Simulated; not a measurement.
# Ligand exchange: C2H3F3 + In(SH)3 → CHF3S + In(CH3)(SH)2

Species: C2H3F3 (1,1,1-trifluoroethane) `CC(F)(F)F`, singlet; In(SH)3, singlet; CHF3S (trifluoromethanethiol) `FC(F)(F)S`, singlet; In(CH3)(SH)2, singlet. The partners trade CH3 for SH: C–CH3 and In–SH bonds give way to C–SH and In–CH3.

Shapes, held fixed at every level: PBE0-D4/def2-TZVP. Flexible molecules stand in one conformer, not always the lowest. Programs: an electronic-structure code. Electronic energies: no zero-point or thermal term.

| level | kind | ΔE (kJ/mol) | less CCSD(T)/def2-TZVPP | core time (sum over the molecules) |
| --- | --- | --- | --- | --- |
| HF/def2-SVP | Hartree–Fock | +188.0 | +35.8 | – |
| PBE-D4/def2-TZVPP | GGA | +141.9 | -10.3 | 22 s |
| PBE0-D4/def2-TZVPP | global hybrid | +151.9 | -0.3 | 29 s |
| wB97M-V/def2-TZVPP | range-separated hybrid | +149.2 | -3.0 | 1.7 min |
| wB97X-V/def2-TZVPP | range-separated hybrid | +150.8 | -1.4 | 69 s |
| B2PLYP/def2-TZVPP | double hybrid | +152.9 | +0.7 | 50 s |
| CCSD/def2-SVP | coupled cluster or CI | +167.7 | +15.5 | – |
| CCSD(T)/def2-TZVPP | coupled cluster or CI | +152.2 | 0.0 | 12 min |

The highest level, CCSD(T)/def2-TZVPP, gives ΔE = +152.2 kJ/mol; the levels span +141.9 to +188.0. The column of differences is taken from that level and isn't an error. No measured value is set beside it here. For atoms past krypton def2 sets carry core potentials with scalar relativity. Correlated rows may include outer-core shells of In, which these sets cover unevenly. Core time is wall time times threads, on shared x86 and Arm servers, and rough.

Time and hardware: 31 timed runs behind this (inputs of 6 to 9 atoms) took 1.2 s to 1.7 min of wall time each (median 4.4 s), on 2 to 4 threads of Intel Xeon Platinum 8375C or Intel Xeon Platinum 8488C (where recorded). Of these: PBE-D4/def2-TZVPP single point (4 runs, 6 to 9 atoms), 1.2 to 2.7 s each; PBE0-D4/def2-TZVP vibrational analysis (3 runs, 6 to 8 atoms), 49 to 69 s each. The times give a sense of scale, and aren't a controlled comparison. Some hosts were shared with other jobs. The program was a development build.
